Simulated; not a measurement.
Reactions of `O[SiH2]N[Si](O)(F)F`.

Computed with an electronic-structure code on PBE0-D4/def2-TZVP structures; ΔE is electronic, products minus reactants. CCSD(T)/CBS adds triple-zeta CCSD(T) − MP2 to the extrapolated MP2 energy (def2 sets, frozen cores). This one scheme is used for every species, atoms too. No spin–orbit coupling; open shells (•) take unrestricted orbitals. Spin–orbit coupling would lower the free atoms: a little for F, O, Si. For Ge outer-core shells are correlated without core-valence functions, so the limit isn't a true one: a few kJ/mol of doubt a bond, and 10 to 20 or more in all where bonds break to atoms. Scalar relativity is left out up to krypton. Each species was taken in one conformer, which may not be the lowest.

```
                                                                                  reaction  CCSD(T)/CBS(def2) (eV)
`O[SiH2]N[Si](O)(F)F` + `N[C@@H](F)[Si@@H](O)F` → `O[SiH](F)N[Si](O)(F)F` + `NC(F)[SiH2]O`                   -0.04
                                    `O[SiH2]N[Si](O)(F)F` + H₂ → `O[SiH2]N[SiH](O)F` + H–F                       ?
        `O[SiH2]N[Si](O)(F)F` + `[OH][GeH2][OH]` → `O[SiH2][O][GeH2][OH]` + `N[Si](O)(F)F`                   -0.57
                                   `O[SiH2]N[Si](O)(F)F` → 2 F• + 5 H• + N• + 2 O• + 2 Si•                       ?
                         `O[SiH2]N[Si](O)(F)F` + `OBCCl` → `O[Si](F)(F)CCl` + `OBN[SiH2]O`                   -0.03
                                         `O[SiH2]N[Si](O)(F)F` → `N[Si](O)(F)F` + `O[SiH]`                    2.69
```

Question: Fill in the missing values. (An estimate is asked.)

Answer: The calculation gave: `O[SiH2]N[Si](O)(F)F` + H₂ → `O[SiH2]N[SiH](O)F` + H–F: +1.43 eV; `O[SiH2]N[Si](O)(F)F` → 2 F• + 5 H• + N• + 2 O• + 2 Si•: +50.52 eV.

Largest T1 diagnostic: 0.016, for `O[SiH]`.

Wall times of runs on species here (2 to 12 atoms): PBE0-D4/def2-TZVP relaxation (14 runs), 0.15 to 76 s each on 2 to 4 threads, plus one NVIDIA H100 GPU for 4 of the runs; PBE0-D4/def2-TZVP vibrational analysis (8 runs), 0.15 s to 2.5 min each on 2 to 4 threads. They ran on various AMD EPYC and Arm Neoverse processors (where recorded). Some hosts and some GPUs were shared with other jobs. The program was a development build.
